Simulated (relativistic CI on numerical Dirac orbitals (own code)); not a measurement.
**Electric-dipole lines of Mc⁶⁴⁺**

These numbers are calculated, not measured: Dirac-Coulomb-Breit CI, orbitals from a KLI potential per configuration, model QED, unscaled Slater integrals (own radial code, finite nucleus).

CI space (outside the closed core [Ar] 3d10 4p6 4d10): 4s2.4f5, 4s2.4f4.5s, 4s2.4f3.5s2, 4s2.4f4.5p, 4s2.4f3.5s.5p, 4s.4f6, 4s2.4f3.5p2, 4s2.4f4.6s. Levels of other configurations are missing.

| λ vac (nm) | Lower | Upper | A (s⁻¹) | log gf | S velocity/length |
| --- | --- | --- | --- | --- | --- |
| 1.6921 | 4s2.4f5 4G°_5/2 [1] | 4s2.4f4.5s 4H_7/2 [199] | 1.49e+07 | -5.29 | 0.51 |
| 1.7951 | 4s2.4f5 4G°_7/2 [2] | 4s2.4f4.5s 2H_9/2 [200] | 2.11e+06 | -5.99 | 0.61 |
| 1.8000 | 4s2.4f5 4G°_7/2 [2] | 4s2.4f4.5s 4H_7/2 [199] | 6.95e+06 | -5.57 | 0.56 |
| 1.8171 | 4s2.4f5 2H°_9/2 [7] | 4s2.4f4.5s 2H_9/2 [200] | 8.15e+06 | -5.39 | 0.56 |
| 1.8215 | 4s2.4f5 2I°_11/2 [8] | 4s2.4f4.5s 2H_9/2 [200] | 2.26e+07 | -4.95 | 0.59 |
| 1.8221 | 4s2.4f5 2H°_9/2 [7] | 4s2.4f4.5s 4H_7/2 [199] | 6.49e+06 | -5.59 | 0.62 |
| 1.8555 | 4s2.4f5 2H°_11/2 [13] | 4s2.4f4.5s 2H_9/2 [200] | 7.26e+06 | -5.43 | 0.62 |
| 1.9296 | 4s2.4f5 6H°_9/2 [16] | 4s2.4f4.5s 2H_9/2 [200] | 8.78e+05 | -6.31 | 0.41 |
| 1.9418 | 4s2.4f5 6F°_5/2 [17] | 4s2.4f4.5s 4H_7/2 [199] | 8.39e+05 | -6.42 | 0.67 |
| 1.9421 | 4s2.4f5 6H°_11/2 [21] | 4s2.4f4.5s 2H_9/2 [200] | 4.44e+05 | -6.60 | 0.67 |
| 1.9564 | 4s2.4f5 4G°_7/2 [26] | 4s2.4f4.5s 2H_9/2 [200] | 3.38e+06 | -5.71 | 0.56 |
| 1.9577 | 4s2.4f5 4I°_9/2 [27] | 4s2.4f4.5s 2H_9/2 [200] | 6.73e+05 | -6.41 | 1.08 |
| 1.9622 | 4s2.4f5 4G°_7/2 [26] | 4s2.4f4.5s 4H_7/2 [199] | 8.07e+06 | -5.43 | 0.73 |
| 1.9633 | 4s2.4f5 4H°_9/2 [33] | 4s2.4f4.5s 2H_9/2 [200] | 8.26e+06 | -5.32 | 0.60 |
| 1.9635 | 4s2.4f5 4I°_9/2 [27] | 4s2.4f4.5s 4H_7/2 [199] | 1.93e+06 | -6.05 | 0.42 |
| 1.9645 | 4s2.4f5 2H°_11/2 [35] | 4s2.4f4.5s 2H_9/2 [200] | 1.02e+07 | -5.23 | 0.69 |
| 1.9691 | 4s2.4f5 4H°_9/2 [33] | 4s2.4f4.5s 4H_7/2 [199] | 4.33e+06 | -5.70 | 0.86 |
| 1.9832 | 4s2.4f5 4G°_5/2 [39] | 4s2.4f4.5s 4H_7/2 [199] | 4.12e+06 | -5.71 | 0.69 |
| 1.9868 | 4s2.4f5 2H°_11/2 [42] | 4s2.4f4.5s 2H_9/2 [200] | 1.41e+07 | -5.08 | 0.69 |
| 1.9889 | 4s2.4f5 2F°_7/2 [41] | 4s2.4f4.5s 4H_7/2 [199] | 2.46e+06 | -5.93 | 0.45 |
| 1.9934 | 4s2.4f5 4G°_5/2 [43] | 4s2.4f4.5s 4H_7/2 [199] | 3.69e+06 | -5.76 | 0.69 |
| 1.9942 | 4s2.4f5 2H°_11/2 [46] | 4s2.4f4.5s 2H_9/2 [200] | 7.70e+06 | -5.34 | 0.71 |
| 1.9970 | 4s2.4f5 2G°_9/2 [48] | 4s2.4f4.5s 2H_9/2 [200] | 6.18e+06 | -5.43 | 0.31 |
| 1.9975 | 4s2.4f5 2F°_7/2 [49] | 4s2.4f4.5s 2H_9/2 [200] | 7.46e+05 | -6.35 | 0.62 |
| 2.0035 | 4s2.4f5 2F°_7/2 [49] | 4s2.4f4.5s 4H_7/2 [199] | 1.98e+06 | -6.02 | 0.73 |
| 2.0204 | 4s2.4f5 4I°_9/2 [53] | 4s2.4f4.5s 2H_9/2 [200] | 8.23e+06 | -5.30 | 0.47 |
| 2.0265 | 4s2.4f5 4I°_9/2 [53] | 4s2.4f4.5s 4H_7/2 [199] | 1.38e+06 | -6.17 | 1.80 |
| 2.0341 | 4s2.4f5 2H°_11/2 [57] | 4s2.4f4.5s 2H_9/2 [200] | 4.52e+06 | -5.55 | 0.74 |
| 2.0693 | 4s2.4f5 4F°_5/2 [65] | 4s2.4f4.5s 4H_7/2 [199] | 1.75e+06 | -6.05 | 0.74 |
| 2.0946 | 4s2.4f5 2H°_9/2 [69] | 4s2.4f4.5s 2H_9/2 [200] | 2.80e+06 | -5.74 | 0.47 |

Terms are leading LS components. Brackets give the number of a level in order of energy, since labels repeat. The list gives strong lines, with weight on those to low levels, among the lowest 200 of 2907 levels, so that lines to higher ones, which can be the strongest, are missing. Levels whose partners in the same complex of configurations lie outside the list can be far off, and so can their lines. Rates are taken at the computed energies, electric ones in the length gauge. A velocity-to-length ratio far from 1 marks an uncertain rate.

At this charge energies of transitions that change n are usually good to better than 1 %, and those within a shell (Δn = 0) to a few per cent.

LS names give the leading component of a level, which can be under half, so a name can repeat, a term be missing and a line seem to break the LS rules.

Timing: the run behind this needed 2.1 s (wall time) on one thread (processor not recorded).
